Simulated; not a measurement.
All values below come from CAM-B3LYP/cc-pVTZ // PBE0-D3(BJ)/def2-TZVP.

Input:
```yaml
crystal:
  periodic: [false, false, false]
  atoms:
    - { symbol: N, position_ang: [-0.682522, 0.130809, 0.28315] }
    - { symbol: S, position_ang: [0.709487, 0.628679, -0.260555] }
    - { symbol: H, position_ang: [-1.475317, -0.31675, -0.195302] }
    - { symbol: H, position_ang: [1.448353, -0.442739, 0.172707] }
basis:
  gaussian: { orbitals: cc-pVTZ }
hamiltonian:
  xc: cam_b3lyp
total_charge: 1
magnetization:
  spin_polarized: true
  initial_magnetization: 2
```

Output:

```
Functional definition: CAM-B3LYP
579 factors; their error is unknown
123 factors; integrals over basis functions are off by at most 3.2e-5 eV
mean field evaluation 1: about -12335.1477 eV, gradient 5.4e1 eV
mean field evaluation 2: about -12311.3714 eV, gradient 8.2e1 eV
mean field evaluation 4: about -12346.7879 eV, gradient 4.0e0 eV
mean field evaluation 8: about -12346.9238 eV, gradient 1.4e-1 eV
mean field evaluation 16: about -12346.9275 eV, gradient 6.0e-4 eV
mean field -12346.92752949 eV, -453.7412176608 hartree, gradient 5.8e-5 eV, S^2 2.013104; 0 other end points of the search recorded, 0 dependent functions left out
reference -12346.92761210 eV, -453.7412206965 hartree; 13, 11 occupied and 79, 81 virtual orbitals, 579 factors
Total energy: -12346.92761210 eV, -453.7412206965 hartree
```
